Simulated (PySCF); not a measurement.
Compounds:

A. `C1C[SiH2]CCO1`
B. `C=C[C@@H]1[SiH2]C[C@H]1C(=C)C`
C. SMILES C[C@H]1C[P@](C)(=N)C1

Spectrum 1. 13C{1H} NMR (computed): δ 171.0 (C), 151.7 (CH), 115.5 (CH2), 113.8 (CH2), 49.1 (CH), 47.5 (CH), 29.5 (CH3), 16.9 (CH2).

Spectrum 2. 13C{1H} NMR (computed): δ 51.0 (CH2), 26.4 (CH3), 22.3 (CH3), 18.2 (CH).

Spectrum 3. 13C{1H} NMR (computed): δ 71.8 (CH2), 11.0 (CH2).

Computed data (PySCF 2.14.0 with density-fitted response routines): GFN2-xTB geometry, shieldings: GIAO PBE0/pcSseg-1. Non-relativistic, rapidly exchanging positions averaged, in vacuum, one conformer.

Shifts are taken against calculated references (same method and geometry level): 13C vs TMS. Splittings of carbon signals by F and P are missing where no couplings were computed. Shifts are as computed. Against solution values, carbons near 30 ppm lie about +3 ppm off and those near 130 ppm about +5 ppm. Of 1211 compounds with measured shifts, 218 miss one by over three times the rms of a fit or turn the order of signals round; such compounds aren't used in these exercises.

Task: Which spectrum belongs to which compound?

Result: 1–B, 2–C, 3–A.

- Spectrum 1 (B): 8 13C signals; δC 151.7 is an alkene CH; δC 115.5 is a terminal =CH2 carbon.
- Spectrum 2 (C): 4 13C signals; δC 26.4 is a methyl carbon; δC 18.2 is an sp3 CH in a ring.
- Spectrum 3 (A): 2 13C signals; δC 71.8 is an sp3 CH2 bonded to O; δC 11.0 is an sp3 CH2 bonded to Si.

Timing: 3 timed runs behind this (PBE0/pcSseg-1 NMR shielding; inputs of 16 to 23 atoms) took 17 s to 2.4 min of wall time each, on one thread of Arm Neoverse V1 or Intel Xeon at 2.5 GHz (where recorded). Some hosts were shared with other jobs.
